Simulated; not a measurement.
Program: an electronic-structure code. Geometries: PBE0-D4/def2-TZVP. ΔE: electronic, gas phase. CCSD(T)/CBS is the MP2 limit (def2-TZVPP, def2-QZVPP) plus CCSD(T) − MP2 in def2-TZVPP, frozen cores. DFT in def2-TZVPP. B3LYP here is the variant with VWN-RPA as its local correlation; programs differ in this. One conformer a species, not always the lowest.

Reaction (ligand exchange at the Si–C bond): `CBC[SiH2]C` + `BN[SiH3]` → `BN([SiH3])[SiH2]C` + `CBC`

(1) Is it downhill or uphill in electronic energy at CCSD(T)/CBS, and by how much? (Estimate.)

(2) What do these levels give: PBE-D4, PBE0-D4, B3LYP-D4, r2SCAN, CCSD/def2-TZVPP, CCSD(T)/def2-TZVPP, HF/def2-QZVPP, MP2/def2-QZVPP, SCS-MP2/def2-QZVPP, HF/CBS(def2), MP2/CBS(def2), CCSD/CBS(def2)? (Best estimate.)

Largest T1 diagnostic among the species: 0.012.

## Answers

(1) The program gave: Downhill: ΔE = -0.35 eV.

(2) The calculation gave: PBE-D4 -0.25, PBE0-D4 -0.29, B3LYP-D4 -0.35, r2SCAN -0.30, CCSD/def2-TZVPP -0.35, CCSD(T)/def2-TZVPP -0.34, HF/def2-QZVPP -0.42, MP2/def2-QZVPP -0.36, SCS-MP2/def2-QZVPP -0.37, HF/CBS(def2) -0.42, MP2/CBS(def2) -0.36, CCSD/CBS(def2) -0.35 eV.

The D4 term adds −0.05 eV with B3LYP and −0.03 eV with PBE0; it sums over pairs of atoms, weighted by their polarisabilities, and B3LYP, whose exchange is more repulsive, gets the larger term. In def2-TZVPP, CCSD(T) changes the Hartree–Fock value by +0.07 eV (the triples alone add +0.01 eV) and MP2 changes it by +0.06 eV.

Wall times of runs on species here (9 to 16 atoms): PBE-D4/def2-TZVPP single point (4 runs), 1.1 to 3.4 s each on 2 to 4 threads, plus one NVIDIA H100 GPU for one of the runs; PBE0-D4/def2-TZVP vibrational analysis (3 runs), 32 to 90 s each on 2 to 4 threads, plus one NVIDIA H100 GPU for one of the runs. They ran on AMD EPYC 7R13 or Arm Neoverse V2 (where recorded). Some hosts and some GPUs were shared with other jobs. The program was a development build.
